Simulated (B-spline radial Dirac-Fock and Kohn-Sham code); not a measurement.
Core-hole lifetimes of Ac⁵⁺

System: actinium as Ac⁵⁺, configuration [Xe] 4f14 5d10 6s2 6p4.

The computed values come from a radial B-spline solver: a relativistic independent-particle model: LDA orbitals of the hole state, radiative multipoles to third order, Auger rates from the Coulomb interaction with a continuum orbital, Dirac-Fock energies.

Partial widths are in eV. Coster-Kronig decay leaves a hole in the same principal shell; its rates are the weakest part of the model, often 1.5 to 2.5 times too large and more for N holes. Holes without an open Auger channel, or with an unreliable SCF state, are not listed.

```tsv
hole	radiative	Auger	Coster-Kronig	total	fluorescence yield	lifetime (fs)
K	79.5	1.95	0	81.4	0.976	0.00809
L1	2.07	2.19	11.2	15.5	0.134	0.0426
L2	3.58	3.08	0.832	7.50	0.478	0.0878
L3	3.06	4.42	0	7.48	0.409	0.0880
M1	0.0932	1.55	17.3	18.9	0.00493	0.0348
M2	0.103	1.65	12.3	14.0	0.00733	0.0469
M3	0.114	2.24	7.87	10.2	0.0111	0.0644
M4	0.143	3.05	0.00851	3.20	0.0446	0.206
M5	0.133	3.24	0	3.38	0.0393	0.195
N1	0.00488	0.369	9.30	9.68	0.000504	0.0680
N2	0.00644	0.392	12.7	13.1	0.000491	0.0501
N3	0.00456	0.441	7.04	7.49	0.000609	0.0879
N4	0.00330	0.557	4.52	5.08	0.000649	0.130
N5	0.00260	0.637	4.86	5.50	?	?
N6	8.28e-05	0.0672	0	0.0673	0.00123	9.78
N7	7.58e-05	0.0631	0	0.0632	0.00120	10.4
```

Question: What are the fluorescence yield and the lifetime of the N5 hole?

Answer: The yield is the radiative width over the total, 0.000473, and the lifetime is ħ/Γ = 0.120 fs.
